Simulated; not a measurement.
Species: Bh3+. Configuration: [Rn] 5f14 6d4 (the NIST ground configuration).

Method: scalar-relativistic Kohn-Sham, PBE, spin-polarised, spherical densities, finite nucleus; open shells are filled with parallel spins first (spin-orbit coupling, left out, can overturn this in heavy ions); Fermi nuclear charge, rms radius 5.97 fm (estimated from 0.836 A^(1/3) + 0.57 fm); computed with a radial shooting solver on a logarithmic mesh with Libxc functionals.

Energy parts (eV):
| part | energy |
|---|---|
| total | -1128671.59 |
| kinetic | 1439492.16 |
| electron-nucleus | -2956410.54 |
| Hartree | 405238.78 |
| exchange-correlation | -16991.98 |

Orbitals (lengths in bohr, moments of r in powers of bohr; r(max) is where P^2 peaks; r(90%) holds 90 % of the orbital's charge):
orbital,occ.,eigenvalue (eV),r(90%),r(max),<r^4>,<r^2>
1s up,1,-169892.9,0.0202,0.005940,8.308e-08,0.0001649
1s down,1,-169892.9,0.0202,0.005940,8.308e-08,0.0001649
2s up,1,-33845.58,0.0707,0.03748,0.00001044,0.002412
2s down,1,-33845.47,0.0707,0.03748,0.00001044,0.002412
2p up,3,-26239.56,0.0725,0.03389,0.00001160,0.002397
2p down,3,-26239.46,0.0725,0.03389,0.00001160,0.002397
3s up,1,-8968.625,0.172,0.1077,0.0003689,0.01559
3s down,1,-8968.593,0.172,0.1077,0.0003689,0.01559
3p up,3,-6923.917,0.187,0.1147,0.0005119,0.01808
3p down,3,-6923.884,0.187,0.1147,0.0005119,0.01808
3d up,5,-5557.098,0.177,0.09467,0.0004075,0.01533
3d down,5,-5557.027,0.177,0.09467,0.0004075,0.01533
4s up,1,-2509.170,0.356,0.2386,0.006968,0.06995
4s down,1,-2509.084,0.356,0.2386,0.006968,0.06995
4p up,3,-1846.026,0.397,0.2632,0.01076,0.08629
4p down,3,-1845.950,0.397,0.2632,0.01076,0.08629
4d up,5,-1325.213,0.419,0.2657,0.01311,0.09306
4d down,5,-1325.122,0.419,0.2657,0.01311,0.09305
4f up,7,-823.1812,0.415,0.2251,0.01239,0.08546
4f down,7,-823.0950,0.415,0.2251,0.01239,0.08545
5s up,1,-636.6266,0.698,0.4790,0.1056,0.2757
5s down,1,-636.4139,0.698,0.4790,0.1056,0.2757
5p up,3,-419.3131,0.807,0.5430,0.1871,0.3640
5p down,3,-419.1352,0.807,0.5431,0.1871,0.3641
5d up,5,-234.3957,0.938,0.6001,0.3379,0.4776
5d down,5,-234.2256,0.937,0.6002,0.3365,0.4770
5f up,7,-65.0952,1.28,0.6859,1.203,0.8162
5f down,7,-64.5916,1.26,0.6854,1.142,0.8005
6s up,1,-126.5773,1.49,0.9761,2.177,1.239
6s down,1,-125.5164,1.48,0.9732,2.114,1.223
6p up,3,-73.0462,1.90,1.191,5.645,1.966
6p down,3,-70.9359,1.88,1.181,5.443,1.928
6d up,4,-32.0013,2.80,1.604,26.10,4.070
6d down,0,-29.0685,2.82,1.586,27.00,4.110

The highest occupied level is 6d up at -32.001 eV. The electron density at the nucleus is 2.567e+07 e/bohr^3 (large components only). Summed over all electrons, <r^2> = 52.35 bohr^2, which gives a Langevin (diamagnetic) susceptibility term of -41.5 x 10^-6 cm^3/mol. Spin moment in Bohr magnetons: 4. For comparison, the ionisation energy in NIST's Atomic Spectra Database is 37.3 eV (semi-empirical). In exact Kohn-Sham theory the highest level is minus the ionisation energy, but local and semilocal functionals leave it too shallow, through self-interaction and a potential that decays too fast; potentials with the right tail come closer. The spin density at the nucleus is -139.9 e/bohr^3 (1s -0.5, 2s -7.6, 3s 2.7, 4s 4.5, 5s 1.3, 6s -140.4).

Cost: the run behind this took 0.38 s of wall time on one thread (processor not recorded).
